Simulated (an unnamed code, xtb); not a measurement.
One start relaxed at several levels (xtb for GFN2-xTB, else the unnamed code in def2-TZVP; correlated levels with the program's default frozen cores; the unnamed code runs restricted): FH5OSi2 (intended: SMILES O[SiH2][SiH2]F), torsions set: O1-Si2-Si3-F4 = 0 deg, H5-O1-Si2-Si3 = -60 deg.

```xyz
9

O     -0.8727     0.6131     1.7495
Si     0.1738     0.9019     0.4203
Si     0.3293    -0.9470    -0.8235
F     -0.6213    -2.1621    -0.1432
H     -1.7405     0.3732     1.3369
H      1.5080     1.2735     0.9147
H     -0.3670     1.9959    -0.3996
H     -0.1409    -0.6606    -2.1870
H      1.7313    -1.3878    -0.8682
```
Charge 0, spin multiplicity 1.

MP2 started from a stationary point reached with PBE0-D3(BJ)/def2-TZVP. Bonds are judged by distance (1.2 times the sum of covalent radii, 1.32 for bridging hydrogen, 1.5 where pieces are held stiffly; atoms across a flat four-ring of two O, N, S or halogen bridges, and doubly bridged s-block atoms, are not joined).

```
level                                                       first stationary point  lowering from it (kcal/mol)  final structure  point group  F–Si bonds (Å)  O–Si bonds (Å)  Si–Si bonds (Å)  lowest mode (cm⁻¹)  rough cost (core-s, shared machine)
-----------  ---------------------------------------------------------------------  ---------------------------  ---------------  -----------  --------------  --------------  ---------------  ------------------  -----------------------------------
GFN2-xTB     very flat minimum (lowest mode 11 cm⁻¹; its symmetry is not resolved)                          0.0       same bonds           C1           1.624           1.628            2.301                  11                                    -
PBE0-D3(BJ)                                                                minimum                          0.0       same bonds           C1           1.612           1.652            2.352                  47                                  200
MP2                                                                        minimum                          0.0       same bonds           C1      (withheld)      (withheld)       (withheld)                  48       500 (from a pre-relaxed start)
```

Question: Estimate the withheld MP2 entries.

Answer: 
- MP2, F–Si bonds (Å): 1.616
- MP2, O–Si bonds (Å): 1.659
- MP2, Si–Si bonds (Å): 2.358

GFN2-xTB: Another start of this set ends 2.32 kcal/mol lower at this level (same bonds; that end against this one: sorted bond angles differing by up to 11°; F–Si–Si–O torsions 180° against 60°; Cs).
